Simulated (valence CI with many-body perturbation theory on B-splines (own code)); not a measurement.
# Energy levels of Ra37+

Calculated by relativistic CI+MBPT: five valence electrons over a frozen Dirac-Fock core [Kr] 4d10, a basis of 7 s, 7 p, 7 d, 7 f, 4 g, 2 h functions for each j, with the one-electron correlation potential Σ1, the two-electron term Σ2, the three-electron term Σ3, Breit, model QED; selected CI, second order for the rest, scaled by the run's own slope (own B-spline code, finite nucleus).

The last digits are not significant, and no measured levels were compared; by estimate large intervals hold to a few tenths of a per cent, small ones and those within an open d or f shell to about a per cent. Among the levels kept, up to 960 cm⁻¹ of a level comes from second order outside the variational space, and about a tenth of that is noise between levels of different J, which matters for small intervals. Only levels of the ground parity were solved; by the run's estimate the other parity begins above the list, which can be wrong where configurations are misplaced.

Levels 46 to 90 of 194, with energies above the lowest level, (4f5/2^5) J=5/2. "Leading %" is the weight of the configuration and term that name the level; weights of strongly mixed levels are sums over their largest components and can fall short. In the jj column 3d3/2^4 stands for four electrons in 3d with j = 3/2.

| No. | Configuration | Term | J | E (eV) | Leading % | g | Second component | Leading jj |
| --- | --- | --- | --- | --- | --- | --- | --- | --- |
| 46 | 4f5 | 4D° | 7/2 | 28.390 | 20 | 1.232 | 20 % 4f5 4F° | 4f5/2^3 4f7/2^2 (69 %) |
| 47 | 4f5 | 6H° | 13/2 | 28.673 | 32 | 1.062 | 24 % 4f5 4L° | 4f5/2^2 4f7/2^3 (65 %) |
| 48 | 4f5 | 4F° | 9/2 | 28.797 | 30 | 1.050 | 18 % 4f5 2H° | 4f5/2^3 4f7/2^2 (69 %) |
| 49 | 4f5 | 2K° | 15/2 | 29.100 | 29 | 1.072 | 22 % 4f5 2L° | 4f5/2^2 4f7/2^3 (57 %) |
| 50 | 4f5 | 4G° | 7/2 | 29.200 | 24 | 1.107 | 16 % 4f5 2G° | 4f5/2^3 4f7/2^2 (46 %) |
| 51 | 4f5 | 4F° | 5/2 | 29.406 | 37 | 1.180 | 31 % 4f5 2D° | 4f5/2^3 4f7/2^2 (85 %) |
| 52 | 4f5 | 4D° | 3/2 | 30.284 | 46 | 1.214 | 17 % 4f5 2P° | 4f5/2^2 4f7/2^3 (61 %) |
| 53 | 4f5 | 2H° | 11/2 | 30.297 | 36 | 1.064 | 16 % 4f5 4I° | 4f5/2^3 4f7/2^2 (65 %) |
| 54 | 4f5 | 2I° | 13/2 | 30.347 | 28 | 1.057 | 24 % 4f5 4H° | 4f5/2^3 4f7/2^2 (85 %) |
| 55 | 4f5 | 4G° | 5/2 | 30.851 | 50 | 0.811 | 26 % 4f5 4F° | 4f5/2^2 4f7/2^3 (79 %) |
| 56 | 4f5 | 4K° | 17/2 | 30.861 | 53 | 1.087 | 30 % 4f5 4M° | 4f5/2^2 4f7/2^3 (93 %) |
| 57 | 4f5 | 4G° | 9/2 | 31.148 | 36 | 1.062 | 17 % 4f5 2H° | 4f5/2^2 4f7/2^3 (50 %) |
| 58 | 4f5 | 4P° | 1/2 | 31.517 | 69 | 1.840 | 22 % 4f5 4D° | 4f5/2^3 4f7/2^2 (50 %) |
| 59 | 4f5 | 4H° | 7/2 | 31.646 | 29 | 1.031 | 18 % 4f5 2F° | 4f5/2^2 4f7/2^3 (49 %) |
| 60 | 4f5 | 4M° | 19/2 | 32.059 | 53 | 1.043 | 31 % 4f5 2M° | 4f5/2^2 4f7/2^3 (92 %) |
| 61 | 4f5 | 4K° | 15/2 | 32.305 | 54 | 1.051 | 25 % 4f5 4L° | 4f5/2^2 4f7/2^3 (95 %) |
| 62 | 4f5 | 4H° | 9/2 | 32.341 | 28 | 1.069 | 28 % 4f5 2G° | 4f5/2^2 4f7/2^3 (72 %) |
| 63 | 4f5 | 4F° | 7/2 | 33.037 | 34 | 1.195 | 20 % 4f5 4D° | 4f5/2^2 4f7/2^3 (64 %) |
| 64 | 4f5 | 4G° | 11/2 | 33.109 | 26 | 1.105 | 18 % 4f5 4I° | 4f5/2^2 4f7/2^3 (51 %) |
| 65 | 4f5 | 4F° | 9/2 | 33.115 | 23 | 1.067 | 21 % 4f5 4I° | 4f5/2^2 4f7/2^3 (66 %) |
| 66 | 4f5 | 2O° | 21/2 | 33.311 | 50 | 1.044 | 50 % 4f5 4M° | 4f5/2^2 4f7/2^3 (88 %) |
| 67 | 4f5 | 4L° | 19/2 | 33.342 | 53 | 1.063 | 41 % 4f5 2N° | 4f5/2^2 4f7/2^3 (96 %) |
| 68 | 4f5 | 4H° | 13/2 | 33.795 | 40 | 1.075 | 28 % 4f5 2K° | 4f5/2^2 4f7/2^3 (63 %) |
| 69 | 4f5 | 4P° | 1/2 | 34.076 | 51 | 1.392 | 34 % 4f5 4D° | 4f5/2^3 4f7/2^2 (51 %) |
| 70 | 4f5 | 2M° | 17/2 | 34.212 | 46 | 1.019 | 26 % 4f5 4L° | 4f5/2^2 4f7/2^3 (86 %) |
| 71 | 4f5 | 4F° | 3/2 | 34.433 | 28 | 1.114 | 24 % 4f5 4D° | 4f5/2^2 4f7/2^3 (53 %) |
| 72 | 4f5 | 2F° | 5/2 | 34.468 | 26 | 1.013 | 21 % 4f5 4D° | 4f5/2^2 4f7/2^3 (71 %) |
| 73 | 4f5 | 4H° | 11/2 | 34.870 | 31 | 1.062 | 23 % 4f5 4G° | 4f5/2^2 4f7/2^3 (73 %) |
| 74 | 4f5 | 4H° | 7/2 | 34.912 | 27 | 1.026 | 15 % 4f5 2G° | 4f5/2^2 4f7/2^3 (42 %) |
| 75 | 4f5 | 4G° | 9/2 | 35.387 | 34 | 1.070 | 18 % 4f5 4F° | 4f5/2^3 4f7/2^2 (55 %) |
| 76 | 4f5 | 4P° | 5/2 | 35.564 | 29 | 1.344 | 23 % 4f5 4F° | 4f5/2^2 4f7/2^3 (72 %) |
| 77 | 4f5 | 2K° | 13/2 | 35.790 | 41 | 1.053 | 29 % 4f5 4I° | 4f5/2^2 4f7/2^3 (62 %) |
| 78 | 4f5 | 2H° | 11/2 | 35.977 | 23 | 1.054 | 20 % 4f5 4I° | 4f5/2^2 4f7/2^3 (76 %) |
| 79 | 4f5 | 4H° | 7/2 | 36.133 | 34 | 0.987 | 27 % 4f5 4F° | 4f5/2^2 4f7/2^3 (56 %) |
| 80 | 4f5 | 4I° | 15/2 | 36.230 | 46 | 1.076 | 37 % 4f5 2L° | 4f5/2^2 4f7/2^3 (77 %) |
| 81 | 4f5 | 2L° | 17/2 | 36.265 | 42 | 1.078 | 39 % 4f5 4K° | 4f5/2^3 4f7/2^2 (61 %) |
| 82 | 4f5 | 4G° | 5/2 | 36.553 | 32 | 1.116 | 24 % 4f5 4D° | 4f5/2^2 4f7/2^3 (71 %) |
| 83 | 4f5 | 2O° | 23/2 | 36.839 | 100 | 1.038 |  | 4f5/2^2 4f7/2^3 (100 %) |
| 84 | 4f5 | 2H° | 11/2 | 36.952 | 32 | 1.104 | 31 % 4f5 4G° | 4f5/2^2 4f7/2^3 (49 %) |
| 85 | 4f5 | 4F° | 3/2 | 37.008 | 27 | 1.260 | 13 % 4f5 2P° | 4f5/2^2 4f7/2^3 (58 %) |
| 86 | 4f5 | 4I° | 13/2 | 37.224 | 32 | 1.091 | 27 % 4f5 2I° | 4f5/2^3 4f7/2^2 (47 %) |
| 87 | 4f5 | 2G° | 7/2 | 37.388 | 48 | 0.992 | 30 % 4f5 2F° | 4f5/2^2 4f7/2^3 (86 %) |
| 88 | 4f5 | 2H° | 9/2 | 37.462 | 32 | 1.080 | 26 % 4f5 4F° | 4f5/2^2 4f7/2^3 (73 %) |
| 89 | 4f5 | 4K° | 15/2 | 37.589 | 42 | 1.070 | 20 % 4f5 2L° | 4f5/2^3 4f7/2^2 (45 %) |
| 90 | 4f5 | 2D° | 3/2 | 37.736 | 44 | 1.089 | 19 % 4f5 4P° | 4f5/2^2 4f7/2^3 (75 %) |

Where two levels of one J and parity lie close, their mixing, g and order are uncertain.

The calculation behind this took 6.2 min of wall time on one thread of Intel Xeon at 2.3 GHz. The host was shared with other jobs, which can slow a run.
